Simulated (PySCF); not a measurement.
Indirect couplings

Bonds: Cu1-C2 1.799 Å, Cu1-F8 1.750 Å, C2-N3 1.167 Å, N3-C4 1.405 Å. C4 carries H5, H6, H7.

Couplings: PBE/pcJ-1 (pcSseg-1 on Cu) in PySCF, geometry PBE0-D3(BJ)/def2-SVP; gas phase, one conformer, non-relativistic. Couplings are averaged over pairs made equivalent by symmetry, fast rotation or ring inversion, so a value needn't be that of the named pair in this geometry, while other rotamers aren't included; one pair stands for each set, and the list holds those of at least 0.8 Hz over up to four bonds.

Isotopes: $^{13}$C, $^{1}$H, $^{15}$N, $^{19}$F.

| pair | bonds | J (Hz) |
| --- | --- | --- |
| C2, N3 | 1 | -31.6 |
| N3, C4 | 1 | ? |
| C4, H5 | 1 | 137.4 |
| C2, C4 | 2 | -1.1 |
| C2, F8 | 2 | 45.1 |
| N3, H5 | 2 | ? |
| H5, H6 | 2 | -14.4 |
| C2, H5 | 3 | ? |
| N3, F8 | 3 | -24.5 |

Estimate the withheld couplings, with signs.

Answers


- $^{1}J$(N3,C4) = -15.1 Hz (bond length 1.405 Å)
- $^{2}J$(N3,H5) = 2.4 Hz
- $^{3}J$(C2,H5) = 3.1 Hz

Cost: the PBE/pcJ-1 Cu:pcSseg-1 indirect spin-spin coupling run behind this (8 atoms in its input) needed 62 s of wall time on one thread of AMD EPYC, with a peak memory of 0.57 GiB. The host was shared, so the time is rough.
